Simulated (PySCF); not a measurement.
**Ionisation energy of Bh⁹⁶⁺ by level of theory**

Bh⁹⁶⁺ [Ne] 3s1 (2S) → Bh⁹⁷⁺ [Ne] (1S), as a difference of total energies. All numbers are calculated (PySCF 2.14, scalar relativity by spin-free X2C-1e, in an even-tempered Gaussian basis (16 s from 41 bohr⁻², ratio 2.5; 13 p from 54 bohr⁻², ratio 2.5; 4 d from 190 bohr⁻², ratio 2.7; 4 f from 290 bohr⁻², ratio 2.7)). Correlated levels: outer shells: 1s2 frozen; virtual orbitals above 40 to 60 times the deepest correlated orbital energy dropped. The calculations carry no spin-orbit coupling.

```csv
method,ionisation energy (eV)
UHF,18011.4
MP2 (outer shells),18012.5
SCS-MP2 (outer shells),18012.3
CCSD (outer shells),18012.5
CCSD(T) (outer shells),18012.5
```

Breit and QED terms and the two-electron picture change are absent.

For comparison: 18000 ± 400 eV (theoretical estimate listed by NIST; NIST Atomic Spectra Database, ionization energies).
